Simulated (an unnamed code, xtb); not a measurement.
One start relaxed at several levels (xtb for GFN2-xTB, else the unnamed code in def2-TZVP; the unnamed code runs restricted): C2H8Cl2Si2 (intended: SMILES C[SiH2][Si](C)(Cl)Cl), all coordinates scaled by 1.20.

```xyz
14

C     -0.9882     1.2042    -1.9632
Si     1.0211     0.7972    -1.0627
Si     0.6999    -0.0579     1.4545
C     -0.5369    -1.9248     1.4497
Cl     2.9472    -0.5396     2.4679
Cl    -0.4665     1.7174     2.7952
H     -1.7077     0.0842    -1.9652
H     -1.6153     2.1332    -1.2451
H     -0.8345     1.6362    -3.2127
H      1.8473    -0.4462    -2.0026
H      1.9789     2.2787    -1.0613
H     -1.7293    -1.6650     0.9180
H     -0.6922    -2.3570     2.6991
H      0.0763    -2.8607     0.7285
```
Charge 0, spin multiplicity 1.

Bonds are judged by distance (1.2 times the sum of covalent radii, 1.32 for bridging hydrogen, 1.5 where pieces are held stiffly; atoms across a flat four-ring of two O, N, S or halogen bridges, and doubly bridged s-block atoms, are not joined).

```tsv
level	first stationary point	lowering from it (kcal/mol)	final structure	point group	Cl–Si bonds (Å)	C–Si bonds (Å)	Si–Si bonds (Å)	lowest mode (cm⁻¹)	rough cost (core-s, shared machine)
GFN2-xTB	very flat minimum (lowest mode 14 cm⁻¹; its symmetry is not resolved)	0.0	same bonds	C1	2.046 to 2.047	1.899 to 1.909	2.329	14	-
B3LYP (VWN5)-D3(BJ)	minimum	0.0	same bonds	C1	(withheld)	(withheld)	(withheld)	41	700
```

Task: Estimate the withheld B3LYP (VWN5)-D3(BJ) entries.

Result: 
- B3LYP (VWN5)-D3(BJ), Cl–Si bonds (Å): 2.075 to 2.081
- B3LYP (VWN5)-D3(BJ), C–Si bonds (Å): 1.862 to 1.880
- B3LYP (VWN5)-D3(BJ), Si–Si bonds (Å): 2.340

GFN2-xTB: Another start of this set ends 3.22 kcal/mol lower at this level (CC[Si]([SiH3])(Cl)Cl; C1).
